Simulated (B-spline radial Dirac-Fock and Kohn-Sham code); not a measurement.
Compton profile of Th⁺

System: thorium as Th⁺, [Rn] 6d1 7s2, inside a Watson sphere of charge -1 and radius 2.2 Å (a model of the Madelung potential; inside it an electron's potential energy is raised by 6.5 eV).

These are calculated numbers from a radial finite-basis atomic code; the model is the impulse approximation on Dirac-Fock densities. pz is in atomic units of momentum; subshell profiles are per electron, for a selection of subshells; open shells are spread over both j values by their weights.

```csv
pz,J total,J 4f7/2,J 5s1/2,J 5d3/2,J 7s1/2
0,13.72,0.0500,0.251,0.152,1.78
0.1,13.23,0.0500,0.250,0.152,1.55
0.14,12.82,0.0500,0.249,0.152,1.35
0.2,12.11,0.0500,0.247,0.152,1.02
0.28,11.20,0.0500,0.244,0.152,0.615
0.4,10.21,0.0500,0.237,0.152,0.238
0.56,9.434,0.0500,0.225,0.152,0.0916
0.79,8.469,0.0500,0.203,0.152,0.0805
1.1,7.114,0.0500,0.167,0.151,0.0484
1.6,5.705,0.0500,0.108,0.142,0.00975
2.2,4.839,0.0500,0.0562,0.118,0.00635
3.1,3.695,0.0497,0.0278,0.0665,0.00288
4.4,2.659,0.0481,0.0251,0.0181,0.000671
6.3,1.984,0.0411,0.0114,0.00565,0.000447
8.8,1.294,0.0272,0.00325,0.00452,8.87e-05
12,0.7705,0.0129,0.00268,0.00137,6.81e-05
18,0.3670,0.00254,0.000440,0.000373,1.13e-05
25,0.1825,0.000384,0.000285,0.000281,6.75e-06
35,0.08074,3.34e-05,0.000109,8.72e-05,2.63e-06
49,0.03269,1.89e-06,1.38e-05,1.39e-05,< 1e-6
70,0.01209,< 1e-6,8.86e-06,1.27e-06,< 1e-6
```

J(0) = 13.72. The 7s1/2 subshell gives the largest part, 26 %.

Mean momentum ⟨p⟩ by subshell (a.u.): 1s1/2 107, 2s1/2 38.0, 2p1/2 49.4, 2p3/2 40.3, 3s1/2 18.9, 3p1/2 22.5, 3p3/2 19.8, 3d3/2 23.8, 3d5/2 22.9, 4s1/2 10.1, 4p1/2 11.3, 4p3/2 10.2, 4d3/2 11.4, 4d5/2 11.1, 4f5/2 12.0, 4f7/2 11.9, 5s1/2 4.91, 5p1/2 5.27, 5p3/2 4.76, 5d3/2 4.78, 5d5/2 4.63, 6s1/2 2.12, 6p1/2 2.15, 6p3/2 1.89, 6d3/2 1.44, 6d5/2 1.38, 7s1/2 0.650.
